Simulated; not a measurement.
Exchange energies: the exact (Fock) value of the Kohn-Sham orbitals and density-functional approximations, in hartree. Species: Cn [Rn] 5f14 6d10 7s2; Pb3+ [Xe] 4f14 5d10 6s1. Calculated with a radial shooting solver on a logarithmic mesh with Libxc functionals: non-relativistic Kohn-Sham, exchange-only B88, spin-polarised, spherical densities, point nucleus. Every spin shell is full or empty, so the densities are truly spherical. Functionals are evaluated on that one density, not self-consistently.

functional	Cn	Pb3+
exact	-595.205	-358.388
LDA	-575.67	-344.85
B88	-595.33	-358.57
PBE	-593.12	-357.11
PBEsol	-585.74	-351.96
revPBE	-593.49	-357.42
PW91	-595.25	-358.49
B86b	-594.88	-358.33
EV93	-591.55	-356.51
revTPSS	-589.87	-355.13
SCAN	-594.85	-358.54

Of two timed runs behind this, the shorter took 0.27 s of wall time and the longer 0.34 s, on one thread (processor not recorded).
